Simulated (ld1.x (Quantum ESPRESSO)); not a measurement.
## Reading a pseudo-wave (Lr (Z = 103))

Columns: radius, all-electron u(r) and pseudo u(r) of the 6p shell (level -32.35 eV) of lawrencium in the configuration [Xe] 4f14 5d10 5f14 6s2 6p6 6d0 7s2 7p1; PBE, scalar-relativistic, RRKJ scheme, ld1.x (Quantum ESPRESSO) 7.5.

| r (bohr) | all-electron | pseudo |
| --- | --- | --- |
| 0.130 | -0.1021 | 0.0225 |
| 0.260 | 0.2940 | 0.0875 |
| 0.390 | -0.2916 | 0.1881 |
| 0.520 | -0.4965 | 0.3138 |
| 0.650 | -0.2271 | 0.4516 |
| 0.780 | 0.1901 | 0.5880 |
| 0.910 | 0.5517 | 0.7100 |
| 1.040 | 0.7946 | 0.8070 |
| 1.170 | 0.9235 | 0.8719 |
| 1.300 | 0.9646 | 0.9013 |
| 1.430 | 0.9456 | 0.8959 |
| 1.560 | 0.8895 | 0.8599 |
| 1.690 | 0.8132 | 0.8001 |
| 1.820 | 0.7282 | 0.7248 |
| 1.950 | 0.6421 | 0.6424 |
| 2.080 | 0.5597 | 0.5603 |
| 2.210 | 0.4834 | 0.4835 |
| 2.340 | 0.4145 | 0.4145 |
| 2.470 | 0.3534 | 0.3534 |
| 2.600 | 0.3000 | 0.3000 |
| 2.730 | 0.2537 | 0.2537 |
| 2.860 | 0.2139 | 0.2139 |
| 2.990 | 0.1799 | 0.1799 |
| 3.120 | 0.1509 | 0.1509 |
| 3.250 | 0.1264 | 0.1264 |
| 3.380 | 0.1057 | 0.1057 |

Question: How many radial nodes do the two functions have?

Answer: The all-electron 6p function has n − l − 1 = 4 (the table is too coarse to show those close to the nucleus); the pseudo-wave has 0, since the states of the same l below it are removed with the core.

Question: At about which radius was the pseudo-wave matched?

Answer: 2.30 bohr, where the columns begin to agree (steps of 0.13 bohr).

Question: Where does each function peak?

Answer: Outermost all-electron maximum near 1.30 bohr, pseudo maximum near 1.30 bohr (to the table’s step).

Question: Is the pseudo-wave norm-conserving?

Answer: Yes: the RRKJ scheme keeps the norm inside the radius equal to the all-electron one, which fixes the energy derivative of the logarithmic derivative at the level.

Run time: the run behind this needed 2.6 s of wall time on one thread (processor not recorded).
